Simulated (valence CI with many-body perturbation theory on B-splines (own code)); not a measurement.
Values are calculated unless marked as measured or tabulated.
# From CI to CI+MBPT in Ts83+

Method: valence CI with perturbative core correlation (CI+MBPT): six valence electrons over a frozen Dirac-Fock core [Ar] 3d10, radial functions for each j: 9 s, 9 p, 8 d, 6 f, 3 g, 1 h, with the one-electron correlation potential Σ1, the two-electron term Σ2, the three-electron term Σ3, Breit, model QED; selected CI, second order for the rest, scaled by the run's own slope (own B-spline code, finite nucleus).

No measured spectrum was set against this ion. As an estimate, large intervals hold to a few tenths of a per cent, small ones and those within an open d or f shell to about a per cent. Among the levels kept, up to 760 cm⁻¹ of a level comes from second order outside the variational space, and about a tenth of that is noise between levels of different J, which matters for small intervals. The start configuration was taken from a lighter ion of the sequence.

Each rung adds one term. CI alone is the Dirac-Coulomb CI over the frozen core; QED comes last and gives the full result, which names the levels. Energies are above (4s^2 4p1/2^2 4p3/2^2) J=2 on the same rung, in eV.

Levels are named by their leading jj configuration (3d3/2^4 stands for four electrons in 3d with j = 3/2), which in mixed levels can hold well under half, so a name can repeat and another be missing.

| Level | CI alone | Σ1 | Σ2 | Σ3 | Breit | QED | Full |
| --- | --- | --- | --- | --- | --- | --- | --- |
| (4s^2 4p1/2^2 4p3/2^2) J=0 | 16.85 | 0.000 | -0.155 | -0.058 | +0.342 | +0.001 | 16.98 |
| (4s^2 4p1/2^2 4p3/2 4d3/2) J=2 | 322.94 | -0.519 | -0.396 | +0.024 | +0.083 | -2.511 | 319.62 |
| (4s^2 4p1/2^2 4p3/2 4d3/2) J=0 | 328.54 | -0.517 | -0.420 | +0.027 | +0.512 | -2.508 | 325.63 |
| (4s^2 4p1/2^2 4p3/2 4d3/2) J=1 | 330.95 | -0.518 | -0.554 | +0.009 | +0.149 | -2.513 | 327.53 |
| (4s^2 4p1/2^2 4p3/2 4d3/2) J=3 | 331.38 | -0.517 | -0.435 | -0.011 | -0.201 | -2.510 | 327.70 |
| (4s^2 4p1/2^2 4p3/2 4d5/2) J=4 | 536.66 | -0.181 | -0.413 | +0.032 | -3.160 | -2.125 | 530.81 |
| (4s^2 4p1/2^2 4p3/2 4d5/2) J=2 | 546.95 | -0.181 | -0.837 | +0.010 | -2.939 | -2.131 | 540.87 |
| (4s^2 4p1/2^2 4p3/2 4d5/2) J=3 | 566.04 | -0.181 | -1.454 | -0.074 | -3.072 | -2.133 | 559.13 |
| (4s^2 4p1/2^2 4p3/2 4d5/2) J=1 | 573.18 | -0.180 | -1.227 | -0.113 | -2.621 | -2.129 | 566.91 |
| (4s^2 4p1/2^2 4d3/2^2) J=2 | 652.37 | -1.036 | -0.858 | +0.029 | +0.158 | -5.019 | 645.64 |
| (4s^2 4p1/2^2 4d3/2^2) J=0 | 670.50 | -1.033 | -1.025 | -0.027 | +0.681 | -5.015 | 664.08 |
| (4s^2 4p1/2^2 4d3/2 4d5/2) J=3 | 871.85 | -0.645 | -1.126 | -0.003 | -3.117 | -4.374 | 862.58 |
| (4s^2 4p1/2^2 4d3/2 4d5/2) J=4 | 873.97 | -0.588 | -0.888 | -0.021 | -3.578 | -4.082 | 864.82 |
| (4s^2 4p1/2^2 4d3/2 4d5/2) J=2 | 880.31 | -0.655 | -1.328 | -0.022 | -2.982 | -4.428 | 870.90 |
| (4s^2 4p1/2^2 4d3/2 4d5/2) J=1 | 886.48 | -0.697 | -1.572 | -0.011 | -2.435 | -4.639 | 877.12 |
| (4s^2 4p1/2^2 4p3/2 4f5/2) J=3 | 898.69 | -0.378 | -1.313 | -0.451 | -4.044 | -2.976 | 889.53 |
| (4s^2 4p1/2^2 4p3/2 4f5/2) J=2 | 904.05 | -0.364 | -1.298 | -0.484 | -3.978 | -2.900 | 895.03 |
| (4s^2 4p1/2^2 4p3/2 4f5/2) J=1 | 906.45 | -0.324 | -1.154 | -0.514 | -3.800 | -2.716 | 897.94 |
| (4s^2 4p1/2^2 4p3/2 4f5/2) J=4 | 918.10 | -0.419 | -1.725 | -0.535 | -4.371 | -3.215 | 907.83 |

The middle columns are the shifts that each term adds.

(1) How does the ionisation energy move along the ladder, and which term matters most?

Answers

(1) CI alone 7317.3, + Σ1 7319.1, + Σ2 7320.4, + Σ3 7319.5, + Breit 7311.7, + QED 7309.5 eV. The largest step is Breit, -7.8 eV.

The run behind this took 15 min of wall time on one thread of Intel Xeon at 2.3 GHz. The host was shared with other jobs, which can slow a run.
